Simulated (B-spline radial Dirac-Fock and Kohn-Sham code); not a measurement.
# Fm²⁺: non-radiative channels of the M5 vacancy

System: Fm²⁺ in the configuration 1s2 2s2 2p6 3s2 3p6 3d10 4s2 4p6 4d10 4f14 5s2 5p6 5d10 5f12 6s2 6p6, inside a Watson sphere of charge -2 and radius 2.2 Å (a model of the Madelung potential; inside it an electron's potential energy is raised by 13.1 eV).

Input of the calculation (task.json; shells as n, l, electrons):

```json
{"items": [{
  "Z": 100,
  "q": 2,
  "cfg": [[1, 0, 2], [2, 0, 2], [2, 1, 6], [3, 0, 2], [3, 1, 6], [3, 2, 10], [4, 0, 2], [4, 1, 6], [4, 2, 10], [4, 3, 14], [5, 0, 2], [5, 1, 6], [5, 2, 10], [5, 3, 12], [6, 0, 2], [6, 1, 6]],
  "A": 257,
  "rrms": 5.8852,
  "watson": [-2, 2.2],
  "do": ["binding", "quiet", "decay"],
  "holes": ["K", "L1", "L2", "L3", "M1", "M2", "M3", "M4", "M5", "N1", "N2", "N3", "N4", "N5", "N6", "N7"]
}]}
```

Run with: `python xray_run.py task.json out`

These are calculated numbers from a radial atomic solver; the model is independent-particle radiative and Coulomb Auger rates from relativistic LDA hole-state orbitals, with Dirac-Fock energies. Kinetic energies are configuration averages from the vacuum level; the two-hole energies are estimated from single-hole states.

```
transition  kinetic energy (eV)  width (meV)  share (%)
   M5-N1N5               1486.4          132        3.0
   M5-N2N5               1684.0          132        3.0
   M5-N1N7                    –         79.9        1.8
   M5-N3N5               2064.9          184        4.2
   M5-N2N7                    –         55.2        1.3
   M5-N4N5               2373.2          268        6.1
   M5-N5N5               2441.1          292        6.7
   M5-N4N7                    –          167        3.8
   M5-N5N6                    –          261        5.9
   M5-N5N7                    –          423        9.7
   M5-N5O2               3084.6         32.6        0.7
   M5-N5O3               3182.2         46.1        1.1
   M5-N4O5               3255.3         36.7        0.8
   M5-N6N7                    –          764       17.4
   M5-N7N7                    –          519       11.8
   M5-N5O4               3307.2         55.2        1.3
   M5-N5O5               3322.4          100        2.3
   M5-N5O7               3462.7         39.2        0.9
   M5-N6O5                    –         33.4        0.8
   M5-N7O4                    –         31.3        0.7
   M5-N7O5                    –         67.3        1.5
   M5-N6O7                    –         54.8        1.2
   M5-N7O6                    –         68.8        1.6
   M5-N7O7                    –         84.1        1.9
```

A dash stands for an energy that rests on an unreliable hole state.

The listed channels hold 90 % of the non-radiative rate. Summed by principal shells, of 4.38 eV in all: MNN 78.3 %, MNO 19.7 %, MOO 1.3 %, MNP 0.7 %.
